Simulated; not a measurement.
Values are calculated unless marked as measured or tabulated.
The krypton ion Kr2+, 34 electrons, occupied as [Ar] 3d10 4s2 4p4.

Level of theory: scalar-relativistic Kohn-Sham, PBE, spin-polarised, spherical densities, finite nucleus; open shells are filled with parallel spins first; Fermi nuclear charge, rms radius 4.1884 fm (a radial shooting solver on a logarithmic mesh with Libxc functionals).

Energy parts (hartree):
| part | energy |
|---|---|
| total | -2788.82853 |
| kinetic | 2852.66919 |
| electron-nucleus | -6695.82066 |
| Hartree | 1150.05694 |
| exchange-correlation | -95.73400 |

Orbitals (lengths in bohr, moments of r in powers of bohr):
| orbital | occ. | eigenvalue (hartree) | <1/r> |
|---|---|---|---|
| 1s up | 1 | -521.2637 | 36.76 |
| 1s down | 1 | -521.2575 | 36.76 |
| 2s up | 1 | -69.45923 | 8.164 |
| 2s down | 1 | -69.45577 | 8.164 |
| 2p up | 3 | -61.52478 | 7.984 |
| 2p down | 3 | -61.51884 | 7.984 |
| 3s up | 1 | -10.63682 | 2.701 |
| 3s down | 1 | -10.62892 | 2.701 |
| 3p up | 3 | -8.10965 | 2.547 |
| 3p down | 3 | -8.10074 | 2.548 |
| 3d up | 5 | -3.92761 | 2.273 |
| 3d down | 5 | -3.91669 | 2.276 |
| 4s up | 1 | -1.72578 | 0.8864 |
| 4s down | 1 | -1.64979 | 0.8895 |
| 4p up | 3 | -1.17041 | 0.7589 |
| 4p down | 1 | -1.09514 | 0.7546 |

The highest occupied level is 4p down at -29.800 eV. The spin density at the nucleus is -0.8025 e/bohr^3 (1s -0.3387, 2s 0.1013, 3s 0.1127, 4s -0.6778). Summed over all electrons, <r^2> = 25.66 bohr^2, which gives a Langevin (diamagnetic) susceptibility term of -20.3 x 10^-6 cm^3/mol. The electron density at the nucleus is 5.015e+04 e/bohr^3 (large components only).

Time and hardware: the calculation behind this took 0.18 s on one thread (processor not recorded).
